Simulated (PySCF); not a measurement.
Field gradients from PBE0/pcSseg-1 densities (PySCF, non-relativistic) at GFN2-xTB geometries, isolated species, one conformer each; χzz is the principal value of largest magnitude, with Q(14N) = 0.02044 b, Q(35Cl) = −0.0817 b, Q(17O) = −0.0256 b. GFN2-xTB bond lengths can be off by several hundredths of an ångström, more for odd bonds, and the gradients follow them. The basis is small and wasn't made for field gradients, so the couplings can be 20 % off.

**Question.** These 14N couplings (χzz in MHz, η) are listed in rising order: (-5.890, 0.06); (-5.354, 0.07); (-4.761, 0.38); (-4.511, 0.30); (-3.729, 0.33); (-3.159, 0.13). Assign them to: N1 (imine nitrogen) in `[H]/[N:1]=[CH:2]\[c:3]1[cH:4][cH:5][cH:6][c:7]([NH2:8])[cH:9]1`; the silicon-bound nitrogen of `N[Si@@H]1C=C[SiH2]C=C1F`; N8 (secondary amine nitrogen) in `[CH:1]#[C:2][C@@H:3]([C:4]#[N:5])[CH:6]1[CH2:7][NH:8][CH2:9]1`; the nitrogen bridging silicon atoms of `C#C[C@@H]1[SiH2]N[SiH2][C@@H]1F`; N9 (pyrrole-type nitrogen) in `[CH3:1][CH2:2][c:3]1[cH:4][cH:5][c:6]([C:7]#[N:8])[nH:9]1`; N7 (aniline-type nitrogen) in `[H]/[N:1]=[CH:2]/[c:3]1[cH:4][cH:5][c:6]([NH2:7])[cH:8][cH:9]1`.

**Answer.** -5.890 MHz, η 0.06: N8 (secondary amine nitrogen) in `[CH:1]#[C:2][C@@H:3]([C:4]#[N:5])[CH:6]1[CH2:7][NH:8][CH2:9]1`; -5.354 MHz, η 0.07: N7 (aniline-type nitrogen) in `[H]/[N:1]=[CH:2]/[c:3]1[cH:4][cH:5][c:6]([NH2:7])[cH:8][cH:9]1`; -4.761 MHz, η 0.38: N1 (imine nitrogen) in `[H]/[N:1]=[CH:2]\[c:3]1[cH:4][cH:5][cH:6][c:7]([NH2:8])[cH:9]1`; -4.511 MHz, η 0.30: the silicon-bound nitrogen of `N[Si@@H]1C=C[SiH2]C=C1F`; -3.729 MHz, η 0.33: the nitrogen bridging silicon atoms of `C#C[C@@H]1[SiH2]N[SiH2][C@@H]1F`; -3.159 MHz, η 0.13: N9 (pyrrole-type nitrogen) in `[CH3:1][CH2:2][c:3]1[cH:4][cH:5][c:6]([C:7]#[N:8])[nH:9]1`.

**Question.** Rank these 35Cl sites by the size of the quadrupole coupling, smallest first.
A. The aryl chlorine of `FC(F)(F)c1cc2scc(Cl)c2o1`
B. The vinyl chlorine of `C=C[C@H](CF)C(=C)Cl`
C. The chlorine bonded to C of `CC/C(=C/[SiH3])C(=O)Cl`

**Answer.** C (63.58 MHz), B (72.63 MHz), A (80.19 MHz).

**Question.** Rank these 17O sites by the size of the quadrupole coupling, smallest first.
A. The aldehyde oxygen of `O=C[C@@H]1C[SiH2][C@H](Cl)C1`
B. The carbonyl oxygen of `CC/C(=C/[SiH3])C(=O)Cl`
C. The furan-type oxygen of `FC(F)(F)c1cc2scc(Cl)c2o1`

**Answer.** B (8.961 MHz), C (9.608 MHz), A (11.91 MHz).

All sites together:

| nucleus | site | Vzz (au) | η | χzz (MHz) |
| --- | --- | --- | --- | --- |
| 14N | N1 (imine nitrogen) in [H]/[N:1]=[CH:2]\[c:3]1[cH:4][cH:5][cH:6][c:7]([NH2:8])[cH:9]1 | -0.991 | 0.38 | -4.761 |
| 14N | the silicon-bound nitrogen of N[Si@@H]1C=C[SiH2]C=C1F | -0.939 | 0.30 | -4.511 |
| 14N | N8 (secondary amine nitrogen) in [CH:1]#[C:2][C@@H:3]([C:4]#[N:5])[CH:6]1[CH2:7][NH:8][CH2:9]1 | -1.226 | 0.06 | -5.890 |
| 14N | the nitrogen bridging silicon atoms of C#C[C@@H]1[SiH2]N[SiH2][C@@H]1F | -0.776 | 0.33 | -3.729 |
| 14N | N9 (pyrrole-type nitrogen) in [CH3:1][CH2:2][c:3]1[cH:4][cH:5][c:6]([C:7]#[N:8])[nH:9]1 | -0.658 | 0.13 | -3.159 |
| 14N | N7 (aniline-type nitrogen) in [H]/[N:1]=[CH:2]/[c:3]1[cH:4][cH:5][c:6]([NH2:7])[cH:8][cH:9]1 | -1.115 | 0.07 | -5.354 |
| 35Cl | the vinyl chlorine of C=C[C@H](CF)C(=C)Cl | 3.783 | 0.11 | -72.63 |
| 35Cl | the aryl chlorine of FC(F)(F)c1cc2scc(Cl)c2o1 | 4.177 | 0.06 | -80.19 |
| 35Cl | the chlorine bonded to C of CC/C(=C/[SiH3])C(=O)Cl | 3.312 | 0.32 | -63.58 |
| 17O | the carbonyl oxygen of CC/C(=C/[SiH3])C(=O)Cl | -1.490 | 0.28 | 8.961 |
| 17O | the furan-type oxygen of FC(F)(F)c1cc2scc(Cl)c2o1 | 1.597 | 0.25 | -9.608 |
| 17O | the aldehyde oxygen of O=C[C@@H]1C[SiH2][C@H](Cl)C1 | -1.980 | 0.56 | 11.91 |

Time and hardware: 10 timed runs behind this (PBE0/pcSseg-1 NMR shielding; inputs of 15 to 17 atoms) needed 33 s to 2 min of wall time each (median 52 s), on one thread of various AMD EPYC, Arm Neoverse and Intel Xeon processors (where recorded). Some hosts were shared with other jobs.
